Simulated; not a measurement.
`C#[C][Zn][F]` + `O[SiH3]` → `[F][Zn][O][SiH3]` + `C#C` at 600 K and 1 bar (ligand exchange at a Zn–C bond).

Isolated molecules relaxed with PBE0-D4/def2-TZVP; ΔE leaves out vibrations. CCSD(T)/CBS adds triple-zeta CCSD(T) − MP2 to the extrapolated MP2 energy (def2 sets, frozen cores). This one scheme is used for every species. Scalar relativity is left out up to krypton. One conformer a species, not always the lowest.

```
           species  CCSD(T)/CBS energy (Eh)  H − E (kJ/mol)  S (J/(mol·K))
    `C#[C][Zn][F]`              -1954.85244            95.8          344.9
         `O[SiH3]`               -366.69042           135.7          307.9
`[F][Zn][O][SiH3]`              -2244.31866           132.6          421.5
             `C#C`                -77.22717            96.2          235.4
```

H − E and S are ideal-gas, rigid-rotor, harmonic terms from PBE0-D4/def2-TZVP, for one conformer and one mirror image of each species. 1 Eh = 2625.50 kJ/mol, R = 8.31446 J/(mol·K).

Q: By hand: ΔE, ΔH, ΔS and ΔG.

A: ΔE = (-2244.31866) + (-77.22717) − (-1954.85244) − (-366.69042) = -0.00297 Eh = -7.8 kJ/mol. Δ(H − E) = 132.6 + 96.2 − 95.8 − 135.7 = -2.7, so ΔH = -10.5 kJ/mol. ΔS = 421.5 + 235.4 − 344.9 − 307.9 = 4.1 J/(mol·K). ΔG = -10.5 − 600 × (4.1)/1000 = -13.0 kJ/mol.

Q: By hand: the equilibrium constant, and the temperature at which ΔG would vanish if ΔH and ΔS stayed fixed.

A: log₁₀ K = −ΔG/(RT ln 10) = 1.1. ΔH and −TΔS have one sign here, so there is no such temperature.

The number of gas molecules stays the same, so ΔS is small and ΔH decides. A doubt of 5 kJ/mol in ΔE shifts log₁₀ K by 0.4 here. Other conformers and mirror images would add mixing entropy, several J/(mol·K) or more a flexible species. Modes under 60 cm⁻¹, often nearly free rotors, make the harmonic entropy too high. These are equilibria of isolated gas molecules and say nothing of rates. Largest T1 diagnostic: 0.017 (customary marks: 0.02 for closed shells, 0.045 for open ones).

ΔS is within the doubt of such terms, so its sign, and with it that verdict, could turn.

Wall times of runs on species here (4 to 7 atoms): PBE0-D4/def2-TZVP relaxation (4 runs), 2.4 to 35 s each; PBE0-D4/def2-TZVP vibrational analysis (4 runs), 6 to 75 s each. They ran on 2 to 4 threads of Arm Neoverse V1 (where recorded). Some hosts were shared with other jobs. The program was a development build.
